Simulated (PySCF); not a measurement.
Compound: MoCp(NO)2I, C5H5IMoN2O2 (singlet state).
Bonds: Mo1–C2, Mo1–C3, Mo1–C4, Mo1–C5, Mo1–C6, Mo1–N12, Mo1–N14, Mo1–I16, C2–C3, C2–C6, C3–C4, C4–C5, C5–C6, N12–O13, N14–O15. Hydrogens: H7 on C2; H8 on C3; H9 on C4; H10 on C5; H11 on C6.

Level of theory: PySCF 2.14.0, PBE0-D3(BJ)/def2-SVP geometry optimisation, gas phase, def2 core potentials past Kr.

Task: How far are the bound atoms from Mo1?

Result: 8 atoms: N12 1.808 Å, N14 1.809 Å, C4 2.320 Å, C3 2.323 Å, C2 2.375 Å, C5 2.378 Å, C6 2.407 Å, I16 2.731 Å. The nearest atom not counted as bound is O13, at 2.96 Å (others tie with it).

Task: List the angles at Mo1, the widest 15.

Result: 
| angle | degrees | distance of the outer atoms (Å) |
| --- | --- | --- |
| C2–Mo1–N12 | 152.5 | 4.07 |
| C5–Mo1–N14 | 151.5 | 4.06 |
| C4–Mo1–I16 | 138.7 | 4.73 |
| C3–Mo1–I16 | 136.0 | 4.69 |
| C6–Mo1–N14 | 135.3 | 3.91 |
| C6–Mo1–N12 | 131.3 | 3.85 |
| C3–Mo1–N12 | 121.6 | 3.61 |
| C4–Mo1–N14 | 118.4 | 3.56 |
| C5–Mo1–I16 | 103.6 | 4.02 |
| C2–Mo1–N14 | 102.1 | 3.27 |
| C2–Mo1–I16 | 100.7 | 3.94 |
| N14–Mo1–I16 | 99.9 | 3.53 |
| N12–Mo1–I16 | 99.9 | 3.53 |
| C5–Mo1–N12 | 99.4 | 3.21 |
| C4–Mo1–N12 | 93.8 | 3.03 |

Task: Describe the arrangement about Mo1 in numbers.

Result: Angles from 34.4° to 152.5°. Some of the bound atoms are bonded to each other. The Mo–C distances aren't all alike: 2.320 to 2.407 Å.

Task: What are the other bond lengths?

Result: C2–C3, C4–C5 1.427 Å; C2–C6, C3–C4, C5–C6 1.419 Å; N12–O13, N14–O15 1.158 Å. (A selection.)

Task: Give some angles away from the centre.

Result: Mo1–C2–C3 70.3°, Mo1–C2–C6 73.9°, C3–C2–C6 107.6°, Mo1–C3–C4 72.1°, Mo1–C4–C5 74.5°, C2–C6–C5 108.6°, Mo1–N12–O13 171.0°.

Task: What are the rotational constants (commonest isotopes, rigid rotor)?

Result: A = 790.3, B = 452.7, C = 405.3 MHz: an asymmetric top.

Point group: near Cs, missed by 0.19 Å at most; the miss may be what the optimiser left on a soft mode. Charge 0, singlet. PBE0-D3(BJ)/def2-SVP frequencies: not computed here.

Run time: the PBE0-D3(BJ)/def2-SVP geometry optimisation behind this (16 atoms in its input) needed 9.2 min of wall time on one thread of Arm Neoverse V1, with a peak memory of 1.2 GiB. The host was shared with other jobs.
